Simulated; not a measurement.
Several starts with the same atoms were relaxed. H7NSi3, drawn as N1[SiH2][SiH2][SiH2]1. Multiplicity 1 throughout.

Atoms are numbered as in this geometry, which each start damages in one way:

```xyz
11

N     -1.4668    -0.0353     0.3469
Si    -0.3214     1.3445     0.1893
Si     1.3493     0.0538    -0.4760
Si    -0.3432    -1.3409    -0.1758
H     -1.6290    -0.1730     1.3694
H     -0.0588     1.9679     1.4950
H     -0.7572     2.2691    -0.8674
H      1.7035     0.2433    -1.8904
H      2.4082    -0.0920     0.5335
H     -0.7913    -1.9428    -1.4401
H     -0.0932    -2.2944     0.9155
```
Charge 0, spin multiplicity 1.

A. positions of N1 and Si3 exchanged
B. all coordinates scaled by 1.20
C. all coordinates scaled by 1.40
D. H7 moved onto Si3
E. bond Si2-H6 stretched by 0.5 A

Problem. Say which proposals end with the intended bond graph after optimisation with PBE/def2-TZVP, restricted as run.

Solution. B, C, E. The others end as: A → lost N–H, Si–H, Si–H; formed N–H, N–H, Si–H (bonds: 2 H–N, 5 H–Si, 2 N–Si, 2 Si–Si); D → lost Si–H; formed Si–Si, Si–H (bonds: 1 H–N, 6 H–Si, 2 N–Si, 3 Si–Si).

```tsv
	first stationary point	ΔE (kcal/mol)
A	minimum	22.7
B	minimum	0.0
C	minimum	0.0
D	minimum	39.6
E	minimum	0.0
```

ΔE is the electronic energy of the final structure above the lowest one found. Bonds are judged by distance (1.2 times the sum of covalent radii, 1.32 for bridging hydrogen, 1.5 where pieces are held stiffly; atoms across a flat four-ring of two O, N, S or halogen bridges, and doubly bridged s-block atoms, are not joined). An optimiser finds the nearest stationary point, so a lower structure may exist.
